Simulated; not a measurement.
Reactions of `O[SiH2][CH2][ZnH]`.

Computed with an electronic-structure code on PBE0-D4/def2-TZVP structures; ΔE is electronic, products minus reactants. CBS: MP2 limit from def2 TZ/QZ plus the TZ coupled-cluster correction, frozen cores. This one scheme is used for every species. Scalar relativity is left out up to krypton. One conformer a species, not always the lowest.

Problem. Order these by ΔE at CCSD(T)/CBS, lowest first. (Estimate.)
A. `O[SiH2][CH2][ZnH]` + `BOCF` → `FC[O][ZnH]` + `BC[SiH2]O`
B. `O[SiH2][CH2][ZnH]` + ethane → `[CH3][ZnH]` + `CC[SiH2]O`
C. `O[SiH2][CH2][ZnH]` + `CC1CO1` → `[ZnH][CH2]C1CO1` + `C[SiH2]O`
D. `O[SiH2][CH2][ZnH]` + NH₃ → `NC[SiH2]O` + `[ZnH2]`
E. `O[SiH2][CH2][ZnH]` + `CN[SiH3]` → `CN([SiH3])[SiH2]O` + `[CH3][ZnH]`
F. `O[SiH2][CH2][ZnH]` + CH₃NH₂ → `C[NH][ZnH]` + `C[SiH2]O`
G. `O[SiH2][CH2][ZnH]` + H₂O → `OC[SiH2]O` + `[ZnH2]`

Solution. E (-49.0 kJ/mol), F (-5.0 kJ/mol), C (+19.3 kJ/mol), B (+32.9 kJ/mol), A (+58.9 kJ/mol), D (+107.4 kJ/mol), G (+135.1 kJ/mol).

Largest T1 diagnostic: 0.016, for `[ZnH2]`.

Wall-clock times of runs on species here: PBE0-D4/def2-TZVP vibrational analysis (15 runs), 0.8 s to 3.2 min each. They ran on 2 to 4 threads of various AMD EPYC, Arm Neoverse and Intel Xeon processors (where recorded). Some shared hosts; development build.
